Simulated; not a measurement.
Reactions of CH₆BClGe, SMILES `C[BH][GeH2][Cl]`.

Program: an electronic-structure code. Geometries: PBE0-D4/def2-TZVP. ΔE: electronic, gas phase. CBS: MP2 limit from def2 TZ/QZ plus the TZ coupled-cluster correction, frozen cores. This one scheme is used for every species. Functionals use def2-TZVPP. Elements past krypton have def2 core potentials. For Br, Ge, I outer-core shells are correlated without core-valence functions, which leaves a few kJ/mol of doubt a bond. Scalar relativity is left out up to krypton. One conformer a species, not always the lowest.

| reaction | PBE-D4 (eV) | ωB97M-V (eV) | B2PLYP (eV) | r2SCAN-D4 (eV) | CCSD(T)/CBS(def2) (eV) |
| --- | --- | --- | --- | --- | --- |
| `C[BH][GeH2][Cl]` + `O[SiH2]F` → `CBO[SiH2]F` + `[Cl][GeH3]` | -1.32 | -1.46 | -1.49 | -1.42 | -1.41 |
| `C[BH][GeH2][Cl]` + `C=CN[SiH2]Cl` → `C=CN(C)[SiH2]Cl` + `[BH2][GeH2][Cl]` | 0.90 | 0.87 | 0.86 | 0.92 | 0.83 |
| `C[BH][GeH2][Cl]` + `NCF` → `CBNCF` + `[Cl][GeH3]` | -1.32 | -1.41 | -1.43 | -1.37 | -1.37 |
| `C[BH][GeH2][Cl]` + HCl → `[Cl][GeH2][Cl]` + `BC` | -0.62 | -0.74 | -0.78 | -0.71 | -0.68 |
| `C[BH][GeH2][Cl]` + `[Cl][GeH3]` → `[Cl][GeH2][GeH2][Cl]` + `BC` | -0.25 | -0.26 | -0.27 | -0.24 | -0.24 |
| `C[BH][GeH2][Cl]` + HBr → `[Cl][GeH2][Br]` + `BC` | -0.71 | -0.81 | -0.85 | -0.79 | -0.77 |
| `C[BH][GeH2][Cl]` + `C=CI` → `C=C(I)BC` + `[Cl][GeH3]` | -0.33 | -0.38 | -0.37 | -0.37 | -0.36 |
| `C[BH][GeH2][Cl]` + `C=C(C)O` → `C=C(C)OC` + `[BH2][GeH2][Cl]` | 1.10 | 1.05 | 1.01 | 1.09 | 1.03 |
| `C[BH][GeH2][Cl]` + `C#C[SiH2]N` → `CB[SiH2]N` + `C#[C][GeH2][Cl]` | 0.55 | 0.57 | 0.55 | 0.58 | 0.56 |
| `C[BH][GeH2][Cl]` + H–F → `CBF` + `[Cl][GeH3]` | -1.49 | -1.63 | -1.68 | -1.61 | -1.50 |

Largest T1 diagnostic: 0.012, for `CBO[SiH2]F`.

Wall-clock times of runs on species here (2 to 14 atoms): PBE0-D4/def2-TZVPP single point (24 runs), 0.15 to 9 s each on 2 to 4 threads; PBE0-D4/def2-TZVP vibrational analysis (20 runs), 1.2 s to 3.1 min each on 2 to 4 threads, plus one NVIDIA H100 GPU for one of the runs. They ran on various AMD EPYC, Arm Neoverse and Intel Xeon processors (where recorded). Some hosts and some GPUs were shared, and the program was a development build.
